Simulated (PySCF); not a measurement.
Isomers of C11H12, from PBE0-D3(BJ)/def2-SVP geometry optimisation, gas phase (PySCF). One conformer each, no zero-point energy, no frequencies.

Problem. Which is lowest in electronic energy at this level?
A. `[CH:1]#[C:2][c:3]1[cH:4][c:5]([CH3:6])[cH:7][cH:8][c:9]1[CH2:10][CH3:11]` with C8–C9–C10–C11 98°: A = 1760, B = 836.5, C = 600.6 MHz, dipole 0.67 D
B. `[CH2:1]=[CH:2][c:3]1[cH:4][cH:5][cH:6][c:7]([CH:8]2[CH2:9][CH2:10]2)[cH:11]1` with C1–C2–C3–C4 -1°, C6–C7–C8–C9 -34°: A = 2940, B = 603.0, C = 520.8 MHz, dipole 0.68 D
C. `[CH3:1][CH2:2][C:3]1=[CH:4][CH2:5][c:6]2[cH:7][cH:8][cH:9][cH:10][c:11]21` with C1–C2–C3–C4 -105°: A = 1909, B = 944.4, C = 668.2 MHz, dipole 0.65 D
D. `C(=C)C#C/C=C\C#CC(C)C`: A = 1220, B = 641.4, C = 438.0 MHz, dipole 1.13 D
E. `[CH:1]#[C:2][C:3](=[CH2:4])[CH2:5][C:6](=[CH2:7])/[CH:8]=[CH:9]/[CH:10]=[CH2:11]` with C2–C3–C5–C6 -53°, C3–C5–C6–C7 109°, C5–C6–C8–C9 0°, C8–C9–C10–C11 -179°: A = 1447, B = 684.4, C = 563.7 MHz, dipole 0.26 D

Solution. C. That is `CCC1=CCc2ccccc21`, 31.1 kcal/mol below the next.

```csv
SMILES,mapped SMILES,E (Eh),relative (kcal/mol),relative (kJ/mol),dipole (D)
CCC1=CCc2ccccc21,[CH3:1][CH2:2][C:3]1=[CH:4][CH2:5][c:6]2[cH:7][cH:8][cH:9][cH:10][c:11]21,-425.60670,0.0,0.0,0.65
C=Cc1cccc(C2CC2)c1,[CH2:1]=[CH:2][c:3]1[cH:4][cH:5][cH:6][c:7]([CH:8]2[CH2:9][CH2:10]2)[cH:11]1,-425.55722,31.1,129.9,0.68
C#Cc1cc(C)ccc1CC,[CH:1]#[C:2][c:3]1[cH:4][c:5]([CH3:6])[cH:7][cH:8][c:9]1[CH2:10][CH3:11],-425.54232,40.4,169.0,0.67
C#CC(=C)CC(=C)/C=C/C=C,[CH:1]#[C:2][C:3](=[CH2:4])[CH2:5][C:6](=[CH2:7])/[CH:8]=[CH:9]/[CH:10]=[CH2:11],-425.43772,106.0,443.7,0.26
C=CC#C/C=C\C#CC(C)C,[CH2:1]=[CH:2][C:3]#[C:4]/[CH:5]=[CH:6]\[C:7]#[C:8][CH:9]([CH3:10])[CH3:11],-425.42808,112.1,469.0,1.13
```

As drawn, the lowest has an aromatic ring, which the highest lacks; the highest has a C≡C bond, which the lowest lacks.

Run times: 5 timed runs behind this (PBE0-D3(BJ)/def2-SVP geometry optimisation; inputs of 23 atoms) needed 3.1 to 13 min of wall time each (median 4 min), on 1 to 2 threads of Arm Neoverse V1 or Intel Xeon Platinum 8259CL (where recorded). Some hosts were shared with other jobs.
